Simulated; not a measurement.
## A geometry optimisation of C2H2OZn with PBE0-D3(BJ)/def2-SVP

The starting geometry of this gas-phase singlet was optimised with GFN2-xTB.

| atom | x (Å) | y (Å) | z (Å) |
| --- | --- | --- | --- |
| C | 1.1809 | 0.0744 | -0.2138 |
| C | 2.3099 | -0.4314 | -0.6524 |
| O | 0.1123 | 0.5748 | -0.3897 |
| Zn | 1.3619 | -0.0890 | 1.9728 |
| H | 3.1044 | -0.8208 | -0.0452 |
| H | 2.4508 | -0.4575 | -1.7222 |

Q: Predict what it relaxes into with PBE0-D3(BJ)/def2-SVP.

A: It falls apart into C2H2O + Zn. Contacts that open: C1–Zn4 (2.20 → 3.65 Å).

The energy falls by 0.57 eV over 14 steps:

```tsv
step	E − E(last) (eV)
1	0.573
2	0.444
4	0.186
5	0.062
7	0.002
8	0.000
10	0.000
11	0.000
13	0.000
14	0.000
```

Final geometry (Å):

```xyz
6

C     1.1002    0.1299   -0.6943
C     2.2860   -0.4125   -0.8645
O     0.0530    0.6089   -0.5469
Zn    1.5454   -0.2099    2.9147
H     2.8615   -0.7078    0.0133
H     2.6741   -0.5581   -1.8728
```

The end wasn't checked by frequencies. Run with an electronic-structure code, 59 s on 2 threads of Intel(R) Xeon(R) Processor @ 2.50GHz (Skylake/Cascade Lake) (shared host).
